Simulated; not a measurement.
Results of a calculation; reference values are marked as such.
All-electron atom: Tl in [Hg] 7p1 (not the ground configuration).

Level of theory: Dirac Kohn-Sham, exchange-only LDA, spin-unpolarised, spherical densities, finite nucleus; open shells are shared between the two j in proportion to 2j + 1; Fermi nuclear charge, rms radius 5.4759 fm (a radial shooting solver on a logarithmic mesh with Libxc functionals).

Energy parts (eV):
| part | energy |
|---|---|
| total | -551409.42 |
| kinetic | 638403.34 |
| electron-nucleus | -1393136.58 |
| Hartree | 213175.55 |
| exchange | -9851.73 |

Orbitals (lengths in bohr, moments of r in powers of bohr):
\begin{tabular}{lrrr}
orbital & occ. & eigenvalue (eV) & <r^2> \\ \hline
1s1/2 & 2 & -85366.83 & 0.0003695 \\
2s1/2 & 2 & -15191.24 & 0.005556 \\
2p1/2 & 2 & -14592.56 & 0.003914 \\
2p3/2 & 4 & -12529.40 & 0.005098 \\
3s1/2 & 2 & -3627.226 & 0.03605 \\
3p1/2 & 2 & -3355.206 & 0.03276 \\
3p3/2 & 4 & -2896.669 & 0.03913 \\
3d3/2 & 4 & -2443.860 & 0.02989 \\
3d5/2 & 6 & -2345.844 & 0.03161 \\
4s1/2 & 2 & -810.7814 & 0.1735 \\
4p1/2 & 2 & -693.3727 & 0.1762 \\
4p3/2 & 4 & -581.6487 & 0.2082 \\
4d3/2 & 4 & -389.0630 & 0.2174 \\
4d5/2 & 6 & -368.2164 & 0.2285 \\
4f5/2 & 6 & -119.3191 & 0.2597 \\
4f7/2 & 8 & -114.7194 & 0.2671 \\
5s1/2 & 2 & -133.7239 & 0.8637 \\
5p1/2 & 2 & -94.1244 & 0.9999 \\
5p3/2 & 4 & -73.7094 & 1.215 \\
5d3/2 & 4 & -19.9561 & 2.166 \\
5d5/2 & 6 & -17.7459 & 2.358 \\
6s1/2 & 2 & -12.6209 & 6.597 \\
7p1/2 & 0.333333 & -0.7466 & 126.7 \\
7p3/2 & 0.666667 & -0.6445 & 145.7 \\
\end{tabular}

The highest occupied level is 7p3/2 at -0.645 eV. The density falls to 0.001 e/bohr^3 at r = 3.99 bohr. The electron density at the nucleus is 2.512e+06 e/bohr^3.

Time and hardware: the run behind this took 0.19 s (wall time) on one thread (processor not recorded).
